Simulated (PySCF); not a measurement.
Si(CCH)(Cl)(Me)2 (C₄H₇ClSi), SMILES C#C[Si](C)(C)Cl.

Geometry optimised at B3LYP-D3(BJ)/def2-SVP.

Vertical ionisation energy (IE) and electron affinity (EA) in eV. Rows of orbital energies are one-electron estimates. Where ΔSCF, EOM or ADC give a negative EA the extra electron is unbound and the value depends on the basis.

```json
[
 {"level": "−ε(HOMO), −ε(LUMO), CAM-B3LYP/def2-TZVP (PySCF)", "IE": "9.55", "EA": "-0.82"},
 {"level": "−ε(HOMO), −ε(LUMO), PBE/def2-TZVP (PySCF)", "IE": "6.96", "EA": "1.27"}
]
```
